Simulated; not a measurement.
Rn3+, configuration [Xe] 4f12 5d10 6s2 6p5 (not the ground configuration). Calculated with a radial shooting solver on a logarithmic mesh with Libxc functionals: Dirac Kohn-Sham, PBE, spin-unpolarised, spherical densities, point nucleus; open shells are shared between the two j in proportion to 2j + 1.

Unscreened Slater integrals over Kohn-Sham orbitals (eV). Large and small components are both included.

\begin{tabular}{lr}
integral & value \\ \hline
F0(6p3/2,6p3/2) & 11.771 \\
F2(6p3/2,6p3/2) & 6.4871 \\
F0(6p3/2,6p1/2) & 12.322 \\
G2(6p3/2,6p1/2) & 6.5321 \\
F0(6p3/2,6s1/2) & 12.867 \\
G1(6p3/2,6s1/2) & 7.8635 \\
F0(6p3/2,5d5/2) & 14.329 \\
F2(6p3/2,5d5/2) & 4.7445 \\
G1(6p3/2,5d5/2) & 1.4423 \\
G3(6p3/2,5d5/2) & 1.3686 \\
F0(6p1/2,6p1/2) & 13.001 \\
F0(6p1/2,6s1/2) & 13.689 \\
G1(6p1/2,6s1/2) & 9.3823 \\
F0(6p1/2,5d5/2) & 15.601 \\
G3(6p1/2,5d5/2) & 1.9848 \\
F0(6s1/2,6s1/2) & 14.541 \\
F0(6s1/2,5d5/2) & 17.074 \\
G2(6s1/2,5d5/2) & 3.1592 \\
F0(5d5/2,5d5/2) & 24.004 \\
F2(5d5/2,5d5/2) & 12.716 \\
F4(5d5/2,5d5/2) & 8.6283 \\
\end{tabular}

The calculation behind this needed 0.18 s of wall time on one thread (processor not recorded).
